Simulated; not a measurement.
The numbers below are computed, except where a source is named.
Md IV, configuration [Rn] 5f12. Level of theory: Dirac Kohn-Sham, PBE, spin-unpolarised, spherical densities, point nucleus; open shells fill j = l - 1/2 first (a radial shooting solver on a logarithmic mesh with Libxc functionals).

Unscreened Slater integrals over Kohn-Sham orbitals (hartree). Large and small components are both included. Empty in this configuration: 7s1/2.

| integral | value |
|---|---|
| F0(5f7/2,5f7/2) | 0.86601 |
| F2(5f7/2,5f7/2) | 0.42808 |
| F4(5f7/2,5f7/2) | 0.27924 |
| F6(5f7/2,5f7/2) | 0.20499 |
| F0(5f7/2,5f5/2) | 0.87885 |
| F2(5f7/2,5f5/2) | 0.43477 |
| F4(5f7/2,5f5/2) | 0.28381 |
| G2(5f7/2,5f5/2) | 0.43399 |
| G4(5f7/2,5f5/2) | 0.28340 |
| G6(5f7/2,5f5/2) | 0.20815 |
| F0(5f7/2,6p3/2) | 0.64844 |
| F2(5f7/2,6p3/2) | 0.27214 |
| G2(5f7/2,6p3/2) | 0.16451 |
| G4(5f7/2,6p3/2) | 0.12303 |
| F0(5f7/2,6p1/2) | 0.73493 |
| G4(5f7/2,6p1/2) | 0.17844 |
| F0(5f7/2,7s1/2) | 0.38997 |
| G3(5f7/2,7s1/2) | 0.024598 |
| F0(5f5/2,5f5/2) | 0.89224 |
| F2(5f5/2,5f5/2) | 0.44216 |
| F4(5f5/2,5f5/2) | 0.28896 |
| F0(5f5/2,6p3/2) | 0.65318 |
| F2(5f5/2,6p3/2) | 0.26872 |
| G2(5f5/2,6p3/2) | 0.15595 |
| G4(5f5/2,6p3/2) | 0.11763 |
| F0(5f5/2,6p1/2) | 0.74198 |
| G2(5f5/2,6p1/2) | 0.23783 |
| F0(5f5/2,7s1/2) | 0.39112 |
| G3(5f5/2,7s1/2) | 0.023269 |
| F0(6p3/2,6p3/2) | 0.56286 |
| F2(6p3/2,6p3/2) | 0.30838 |
| F0(6p3/2,6p1/2) | 0.60669 |
| G2(6p3/2,6p1/2) | 0.30171 |
| F0(6p3/2,7s1/2) | 0.37031 |
| G1(6p3/2,7s1/2) | 0.055171 |
| F0(6p1/2,6p1/2) | 0.66847 |
| F0(6p1/2,7s1/2) | 0.37955 |
| G1(6p1/2,7s1/2) | 0.029045 |
| F0(7s1/2,7s1/2) | 0.31106 |

Run time: the calculation behind this took 0.27 s on one thread (processor not recorded).
